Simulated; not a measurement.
As2+, configuration [Ar] 3d10 4s2 4p1.

Calculated with a radial shooting solver on a logarithmic mesh with Libxc functionals: scalar-relativistic Kohn-Sham, PBE, spin-polarised, spherical densities, point nucleus; open shells are filled with parallel spins first.

Energy parts (eV):
| part | energy |
|---|---|
| total | -61492.908 |
| kinetic | 62678.830 |
| electron-nucleus | -147572.994 |
| Hartree | 25661.387 |
| exchange-correlation | -2260.131 |

Orbitals (lengths in bohr, moments of r in powers of bohr; <r^-3> diverges for s and p1/2; r(90%) holds 90 % of the orbital's charge):
| orbital | occ. | eigenvalue (eV) | <r^2> | <r^-3> | r(90%) |
|---|---|---|---|---|---|
| 1s up | 1 | -11741.22 | 0.002786 | - | 0.0813 |
| 1s down | 1 | -11741.16 | 0.002786 | - | 0.0813 |
| 2s up | 1 | -1508.188 | 0.04848 | - | 0.314 |
| 2s down | 1 | -1508.167 | 0.04848 | - | 0.314 |
| 2p up | 3 | -1325.124 | 0.03846 | 1107 | 0.289 |
| 2p down | 3 | -1325.078 | 0.03846 | 1106 | 0.289 |
| 3s up | 1 | -211.6601 | 0.4124 | - | 0.893 |
| 3s down | 1 | -211.5893 | 0.4122 | - | 0.893 |
| 3p up | 3 | -155.0339 | 0.4475 | 153.3 | 0.946 |
| 3p down | 3 | -154.9503 | 0.4470 | 153.3 | 0.946 |
| 3d up | 5 | -61.9672 | 0.5772 | 16.95 | 1.13 |
| 3d down | 5 | -61.8297 | 0.5722 | 17.00 | 1.13 |
| 4s up | 1 | -33.9633 | 3.717 | - | 2.66 |
| 4s down | 1 | -32.8127 | 3.708 | - | 2.67 |
| 4p up | 1 | -23.1957 | 5.235 | 12.31 | 3.19 |
| 4p down | 0 | -22.0099 | 5.301 | 12.35 | 3.22 |
| 4d up | 0 | -10.3144 | 13.08 | 0.7036 | 5.10 |
| 5s up | 0 | -10.9023 | 20.74 | - | 6.13 |

The highest occupied level is 4p up at -23.196 eV. Spin moment in Bohr magnetons: 1. The density falls to 0.001 e/bohr^3 at r = 3.56 bohr. For comparison, the ionisation energy in NIST's Atomic Spectra Database is 28.35 eV (measured). In exact Kohn-Sham theory the highest level is minus the ionisation energy, but local and semilocal functionals leave it too shallow, through self-interaction and a potential that decays too fast; potentials with the right tail come closer.

Cost: the calculation behind this took 0.22 s of wall time on one thread (processor not recorded).
